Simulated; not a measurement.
Reaction (substitution at a C–C bond): `CC([SiH3])Cl` + HCl → `[SiH3]C(Cl)Cl` + CH₄

Calculated with an electronic-structure code (gas phase, PBE0-D4/def2-TZVP geometries, no zero-point term in ΔE). CCSD(T)/CBS is the MP2 limit (def2-TZVPP, def2-QZVPP) plus CCSD(T) − MP2 in def2-TZVPP, frozen cores. This one scheme is used for every species. DFT in def2-TZVPP. B3LYP here is the variant with VWN-RPA as its local correlation; programs differ in this. HSE06 is defined as in plane-wave codes.

```json
{"level": "LDA (SPW92)", "ΔE (kcal/mol)": "7.2", "difference from CCSD(T)/CBS": "-0.2"}
{"level": "PBE-D4", "ΔE (kcal/mol)": "5.6", "difference from CCSD(T)/CBS": "-1.8"}
{"level": "revPBE-D4", "ΔE (kcal/mol)": "5.8", "difference from CCSD(T)/CBS": "-1.6"}
{"level": "BLYP-D4", "ΔE (kcal/mol)": "4.8", "difference from CCSD(T)/CBS": "-2.6"}
{"level": "B97M-V", "ΔE (kcal/mol)": "7.0", "difference from CCSD(T)/CBS": "-0.4"}
{"level": "PBE0-D4", "ΔE (kcal/mol)": "7.1", "difference from CCSD(T)/CBS": "-0.3"}
{"level": "r2SCANh-D4", "ΔE (kcal/mol)": "6.7", "difference from CCSD(T)/CBS": "-0.7"}
{"level": "r2SCAN0-D4", "ΔE (kcal/mol)": "7.3", "difference from CCSD(T)/CBS": "-0.1"}
{"level": "HSE06-D4", "ΔE (kcal/mol)": "7.0", "difference from CCSD(T)/CBS": "-0.4"}
{"level": "CAM-B3LYP-D4", "ΔE (kcal/mol)": "7.1", "difference from CCSD(T)/CBS": "-0.3"}
{"level": "ωB97X-V", "ΔE (kcal/mol)": "7.1", "difference from CCSD(T)/CBS": "-0.3"}
{"level": "ωB97M-V", "ΔE (kcal/mol)": "7.0", "difference from CCSD(T)/CBS": "-0.4"}
{"level": "B2PLYP", "ΔE (kcal/mol)": "6.5", "difference from CCSD(T)/CBS": "-0.9"}
{"level": "PBE", "ΔE (kcal/mol)": "5.4", "difference from CCSD(T)/CBS": "-2.0"}
{"level": "revPBE", "ΔE (kcal/mol)": "4.8", "difference from CCSD(T)/CBS": "-2.6"}
{"level": "BLYP", "ΔE (kcal/mol)": "4.4", "difference from CCSD(T)/CBS": "-3.0"}
{"level": "r2SCAN", "ΔE (kcal/mol)": "6.2", "difference from CCSD(T)/CBS": "-1.2"}
{"level": "PBE0", "ΔE (kcal/mol)": "6.9", "difference from CCSD(T)/CBS": "-0.5"}
{"level": "B3LYP", "ΔE (kcal/mol)": "5.8", "difference from CCSD(T)/CBS": "-1.6"}
{"level": "r2SCANh", "ΔE (kcal/mol)": "6.6", "difference from CCSD(T)/CBS": "-0.8"}
{"level": "r2SCAN0", "ΔE (kcal/mol)": "7.2", "difference from CCSD(T)/CBS": "-0.2"}
{"level": "HSE06", "ΔE (kcal/mol)": "6.8", "difference from CCSD(T)/CBS": "-0.6"}
{"level": "BHLYP", "ΔE (kcal/mol)": "7.3", "difference from CCSD(T)/CBS": "-0.1"}
{"level": "LC-ωPBE", "ΔE (kcal/mol)": "7.9", "difference from CCSD(T)/CBS": "0.5"}
{"level": "RPA@PBE/def2-TZVPP", "ΔE (kcal/mol)": "7.8", "difference from CCSD(T)/CBS": "0.4"}
{"level": "HF/def2-SVP", "ΔE (kcal/mol)": "10.4", "difference from CCSD(T)/CBS": "3.0"}
{"level": "MP2/def2-SVP", "ΔE (kcal/mol)": "9.8", "difference from CCSD(T)/CBS": "2.4"}
{"level": "CCSD/def2-SVP", "ΔE (kcal/mol)": "10.3", "difference from CCSD(T)/CBS": "2.9"}
{"level": "CCSD(T)/def2-SVP", "ΔE (kcal/mol)": "10.0", "difference from CCSD(T)/CBS": "2.6"}
{"level": "HF/def2-TZVPP", "ΔE (kcal/mol)": "8.3", "difference from CCSD(T)/CBS": "0.9"}
{"level": "MP2/def2-TZVPP", "ΔE (kcal/mol)": "7.7", "difference from CCSD(T)/CBS": "0.3"}
{"level": "SCS-MP2/def2-TZVPP", "ΔE (kcal/mol)": "7.4", "difference from CCSD(T)/CBS": "0.0"}
{"level": "CCSD/def2-TZVPP", "ΔE (kcal/mol)": "8.6", "difference from CCSD(T)/CBS": "1.2"}
{"level": "CCSD(T)/def2-TZVPP", "ΔE (kcal/mol)": "8.1", "difference from CCSD(T)/CBS": "0.7"}
{"level": "HF/def2-QZVPP", "ΔE (kcal/mol)": "8.4", "difference from CCSD(T)/CBS": "1.0"}
{"level": "MP2/def2-QZVPP", "ΔE (kcal/mol)": "7.3", "difference from CCSD(T)/CBS": "-0.1"}
{"level": "SCS-MP2/def2-QZVPP", "ΔE (kcal/mol)": "7.1", "difference from CCSD(T)/CBS": "-0.3"}
{"level": "HF/CBS(def2)", "ΔE (kcal/mol)": "8.4", "difference from CCSD(T)/CBS": "1.0"}
{"level": "MP2/CBS(def2)", "ΔE (kcal/mol)": "6.9", "difference from CCSD(T)/CBS": "-0.5"}
{"level": "CCSD/CBS(def2)", "ΔE (kcal/mol)": "7.9", "difference from CCSD(T)/CBS": "0.5"}
{"level": "CCSD(T)/CBS", "ΔE (kcal/mol)": "7.4", "difference from CCSD(T)/CBS": "0"}
```

Largest T1 diagnostic among the species: 0.010.

From PBE to PBE0 (25 % exact exchange), in def2-TZVPP and without D4, ΔE moves by +1.5 kcal/mol. At CCSD(T), def2-SVP lies +2.6 kcal/mol from the extrapolated value and def2-TZVPP +0.7 kcal/mol. Leaving LDA and LC-ωPBE aside and taking each functional with its dispersion term where it has one, the values, not all of them listed here, spread over 3.0 kcal/mol, from BLYP-D4 to PBE-QIDH. LDA lies +1.8 kcal/mol from PBE without D4.

CCSD(T)/CBS has its own doubt, a few kJ/mol and more with outer-core shells, so smaller differences from it don't rank the levels.

Wall times of runs on species here (2 to 11 atoms): BLYP-D4/def2-TZVPP single point (4 runs), 0.2 to 2 s each on 2 to 4 threads; PBE-D4/def2-TZVPP single point (4 runs), 0.25 to 2.5 s each on 2 to 4 threads; B3LYP-D4/def2-TZVPP single point (4 runs), 0.25 to 4.6 s each on 2 to 4 threads; CCSD(T)/def2-QZVPP single point (2 runs), 0.95 to 4.8 s each on 2 threads; PBE0-D4/def2-TZVP relaxation (4 runs), 0.65 to 20 s each on 2 to 4 threads; PBE0-D4/def2-TZVP vibrational analysis (4 runs), 1.5 s to 2.2 min each on 2 to 4 threads. They ran on Arm Neoverse V1 or Intel Xeon 6975P-C (where recorded). Some hosts were shared with other jobs. The program was a development build.
